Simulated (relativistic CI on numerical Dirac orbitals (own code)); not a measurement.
## What each ingredient does to the levels of Og¹¹¹⁺

Base calculation: Dirac-Coulomb-Breit CI, KLI orbitals optimised for each configuration, a model potential for QED, unscaled Slater integrals.

CI space (outside the closed core 1s2): 2s2.2p3, 2s.2p4, 2p5, 2s2.2p2.3s, 2s2.2p2.3p, 2s2.2p2.3d, 2p4.3s, 2s.2p3.3s, 2s2.2p2.4s, 2p4.3p, 2s2.2p.3s2, 2s2.2p2.4p, 2p4.3d, 2s.2p3.3p, 2s2.2p2.4d, 2s2.2p2.4f. Levels of other configurations are missing.

The lowest level and the first level of each name with at least 55 % of one term (blank where a level has no safe partner in the second run):

```
             Level  Base (eV)  Shift (eV)
   2s2.2p3 2P°_3/2        0.0         0.0
   2s2.2p3 4S°_3/2    15156.3         0.0
   2s2.2p3 2D°_5/2    15162.6         0.0
   2s2.2p3 2P°_1/2    15291.5         0.0
     2s.2p4 4P_5/2    15691.2        -0.1
     2s.2p4 2S_1/2    15915.7        -0.1
     2s.2p4 4P_3/2    30968.3        -0.1
     2s.2p4 2D_5/2    30995.2        -0.1
     2s.2p4 2D_3/2    31167.7        -0.1
     2s.2p4 2P_1/2    31173.6        -0.1
       2p5 2P°_3/2    31784.7        -0.2
 2s2.2p2.3s 4P_3/2    35675.2        +1.2
 2s2.2p2.3s 2D_5/2    35679.5        +1.2
 2s2.2p2.3s 2P_1/2    35694.8        +1.2
 2s2.2p2.3s 2D_3/2    35699.4        +1.2
2s2.2p2.3p 2F°_7/2    40295.2        +1.2
2s2.2p2.3p 2D°_5/2    40357.5        +1.2
 2s2.2p2.3d 2G_7/2    40477.7        +1.2
 2s2.2p2.3d 4D_1/2    40494.8        +1.2
```

At this charge energies of transitions that change n are usually good to better than 1 %, and those within a shell (Δn = 0) to a few per cent.

(1) One thing was changed in a second run, which moved the levels as shown. Which?
A. P86 correlation estimate
B. QED terms removed
C. Breit term removed
D. configuration mixing switched off

## Answers

(1) A. P86 correlation estimate. A correlation estimate moves all levels of a configuration together before mixing; mixed levels move by a weighted share.

LS names give the leading component of a level, which can be under half, so a name can repeat, a term be missing and a line seem to break the LS rules.

Of two timed runs behind this, the shorter took 0.98 s of wall time and the longer 0.99 s, on one thread (processor not recorded).
